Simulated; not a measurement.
## What each rung costs, and what it gives

The pair of K⁺ (SMILES [K+], atom 1) and C₂H₇N (SMILES CNC, atoms 2–11), both closed shells, in one local arrangement (a lower one may exist), relaxed at PBE0-D4/def2-TZVP:

```xyz
11
angstrom
K -1.1175 0.1288 -3.1051
C -0.1326 1.1726 0.3384
N 0.2326 -0.0560 0.9781
C 0.1755 -1.2082 0.1289
H 0.0118 2.0171 1.0124
H -1.2011 1.1564 0.0834
H 0.4528 1.3908 -0.5829
H 1.1265 0.0188 1.4423
H -0.8678 -1.4189 -0.1433
H 0.5435 -2.0916 0.6508
H 0.7764 -1.1098 -0.8030
```

Interaction energies are counterpoise-corrected; the time is that of the whole pair.

Program: an electronic-structure code. Basis: as named in each row. Cores are frozen in the correlated methods. The outer core shell of Li, Na, Mg and K is correlated. The def2 sets are not built for correlating such inner shells, so the correlated values are less sure here. B3LYP uses VWN-RPA correlation. Extrapolation: Hartree–Fock as exp(−7.88 √X), correlation as X^−2.97.

Times are rough, for one single point on 4 threads of a shared host (Arm Neoverse V1).

The estimate by CCSD(T) at an estimated basis limit (MP2 extrapolated from triple and quadruple zeta, plus CCSD(T) − MP2 in triple zeta) is -5.22 kcal/mol.

| method | basis | time (s) | interaction energy (kcal/mol) | method less estimate |
| --- | --- | --- | --- | --- |
| HF | STO-3G | under 1 | -1.83 | 3.39 |
| PBE-D4 | STO-3G | under 1 | -9.60 | -4.38 |
| SPW92 | def2-SVP | under 1 | -7.13 | -1.91 |
| PBE-D4 | def2-SVP | under 1 | -9.17 | -3.95 |
| PBE0-D4 | def2-SVP | under 1 | -7.96 | -2.74 |
| B3LYP-D4 | 6-31G | 1 | -9.70 | -4.49 |
| revPBE-D4 | def2-TZVPPD | 3 | -11.30 | -6.09 |
| BLYP-D4 | def2-TZVPPD | 3 | -11.27 | -6.05 |
| HSE06-D4 | def2-TZVPPD | 3 | -8.02 | -2.80 |
| PBE-D4 | def2-TZVPPD | 3 | -8.96 | -3.74 |
| B3LYP-D4 | def2-TZVPPD | 3 | -9.96 | -4.74 |
| CCSD(T) | def2-SVP | 4 | -4.35 | 0.87 |
| PBE0-D4 | def2-TZVPPD | 4 | -8.08 | -2.86 |
| wB97M-V | def2-SVP | 6 | -5.50 | -0.28 |
| r2SCAN-D4 | def2-TZVPPD | 6 | -6.45 | -1.23 |
| B2PLYP | def2-TZVPPD | 7 | -4.89 | 0.33 |
| wB97X-V | def2-TZVPPD | 10 | -5.43 | -0.21 |
| wB97M-V | def2-TZVPPD | 12 | -5.55 | -0.33 |
| B97M-V | def2-TZVPPD | 13 | -6.01 | -0.79 |
| MP2 | def2-QZVPPD | 25 | -5.15 | 0.07 |
| CCSD(T) | def2-TZVPPD | 180 | -4.95 | 0.26 |

T1 diagnostic: at most 0.009.
